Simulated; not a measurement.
Reaction (formal exchange of groups at the Si–C bond): `FC[SiH]([SiH3])S` + `O[SiH2]F` → `O[SiH2][SiH]([SiH3])S` + `FCF`

Isolated molecules relaxed with PBE0-D4/def2-TZVP; ΔE leaves out vibrations. CCSD(T)/CBS adds triple-zeta CCSD(T) − MP2 to the extrapolated MP2 energy (def2 sets, frozen cores). This one scheme is used for every species. Functionals use def2-TZVPP. Each species was taken in one conformer, which may not be the lowest.

`FC[SiH]([SiH3])S`:

```xyz
12

F    -2.013    1.199    0.978
C    -1.089    0.284    1.472
Si    0.473    0.326    0.394
Si   -0.030   -0.142   -1.842
S     1.706   -1.225    1.225
H    -1.548   -0.710    1.461
H    -0.869    0.547    2.512
H     1.120    1.660    0.532
H     1.242   -0.378   -2.578
H    -0.859   -1.374   -1.910
H    -0.756    0.983   -2.487
H     2.622   -1.171    0.244
```

`O[SiH2]F`:

```xyz
6

O    -1.116   -0.504    0.345
Si    0.327   -0.001   -0.219
F     1.406    0.069    0.955
H    -1.635    0.087    0.892
H     0.770   -1.017   -1.191
H     0.248    1.367   -0.782
```

`O[SiH2][SiH]([SiH3])S`:

Z-matrix (Å, degrees):
```
Si
Si 1 2.337
O 1 1.657 2 104.3
H 1 1.491 2 110.6 3 119.3
H 1 1.492 2 112.3 3 -120.7
S 2 2.148 1 106.0 3 -41.9
Si 2 2.337 1 111.9 3 -158.7
H 2 1.492 1 110.5 3 79.3
H 3 0.958 1 118.0 2 174.0
H 6 1.346 2 94.0 1 36.3
H 7 1.487 2 110.6 1 171.7
H 7 1.486 2 109.8 1 51.2
H 7 1.488 2 109.5 1 -68.4
```

`FCF`:

Z-matrix (Å, degrees):
```
C
F 1 1.351
F 1 1.351 2 108.6
H 1 1.093 2 108.8 3 118.2
H 1 1.094 2 108.8 3 -118.2
```

CCSD(T)/CBS gives +1.93 eV.

Task: Another level gave +1.82 eV. Which?
A. SCS-MP2/def2-TZVPP
B. CCSD/def2-TZVPP
C. r2SCAN/def2-TZVPP
D. PBE-D4/def2-TZVPP

Result: C. r2SCAN 1.82, PBE-D4 1.62, SCS-MP2/def2-TZVPP 1.98, CCSD/def2-TZVPP 1.90 eV.

Largest T1 diagnostic among the species: 0.013.

The D4 term adds −0.05 eV with B3LYP and −0.03 eV with PBE0; it sums over pairs of atoms, weighted by their polarisabilities, and B3LYP, whose exchange is more repulsive, gets the larger term. From PBE to PBE0 (25 % exact exchange), in def2-TZVPP and without D4, ΔE moves by +0.06 eV.

B3LYP here is the variant with VWN-RPA as its local correlation; programs differ in this.

CCSD(T)/CBS has its own doubt, a few kJ/mol and more with outer-core shells, so smaller differences from it don't rank the levels.

Wall times of runs on species here (5 to 13 atoms): PBE-D4/def2-TZVPP single point (4 runs), 0.5 to 4.1 s each; PBE0-D4/def2-TZVPP single point (4 runs), 0.45 to 6 s each; PBE0-D4/def2-TZVP vibrational analysis (3 runs), 7 s to 3.3 min each; PBE0-D4/def2-TZVP relaxation (4 runs), 2.4 to 75 s each; CCSD(T)/def2-TZVPP single point (4 runs), 2.5 s to 16 min each. They ran on 2 to 4 threads of Arm Neoverse V1 or Arm Neoverse V2 (where recorded). Some hosts were shared, and the program was a development build.
